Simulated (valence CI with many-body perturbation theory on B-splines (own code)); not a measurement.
Sensitivity of CI+MBPT for Fr²⁴⁺

Calculated by valence CI with perturbative core correlation (CI+MBPT): three valence electrons over a frozen Dirac-Fock core [Kr] 4d10 4f14, radial functions for each j: 6 s, 6 p, 5 d, 3 f, 1 g, with the one-electron correlation potential Σ1 (screened to all orders), the two-electron term Σ2, the three-electron term Σ3, Breit, model QED; selected single and double excitations, second order for the rest, scaled by the run's own slope (own B-spline code, finite nucleus).

No measured spectrum was set against this ion. As an estimate, levels hold to about 250 cm⁻¹ or 0.2 % of their energy and the worst to 1 %, as in measured heavy ions of charge 2 to 7. The list stops below the first excitations out of the core.

The reference run has the lowest level (5s^2 5p1/2) J=1/2 and an ionisation energy of 707.598 eV. Its largest variational space holds 1780 state functions.

Levels are named by their leading jj configuration (3d3/2^4 stands for four electrons in 3d with j = 3/2), which in mixed levels can hold well under half, so a name can repeat and another be missing. Letters in brackets count levels of one name in rising energy.

Changed runs:
A. correlating orbitals by l 3 3 3 2 1 → 2 1 3 0 1
B. screening of Σ1 on → off
C. averaging of valence orbitals over low configurations on → off; scale of Σ1 1 → 1.1
D. correlating orbitals by l 3 3 3 2 1 → 0 0 0 0 0 (bad on purpose)

Excitation energies of the reference run in cm⁻¹, and shifts in cm⁻¹:

```csv
Level,Reference,A,B,C,D
(5s^2 5p3/2) J=3/2,383798,-66,+915,+495,-95
(5s 5p1/2^2) J=1/2,453718,-11,+284,+77,-60
(5s 5p1/2 5p3/2) J=3/2 [a],781576,-294,+1172,+563,-720
(5s 5p1/2 5p3/2) J=5/2,818228,-100,+1187,+570,-210
(5s 5p1/2 5p3/2) J=3/2 [b],867128,+69,+1201,+577,+202
Ionisation energy (eV),707.598,-0.039,+0.361,+0.289,-0.077
```

Run times: 5 timed runs behind this needed 58 to 79 s of wall time each (median 74 s), on one thread of Arm Neoverse V1. The hosts were shared, so the times are rough.
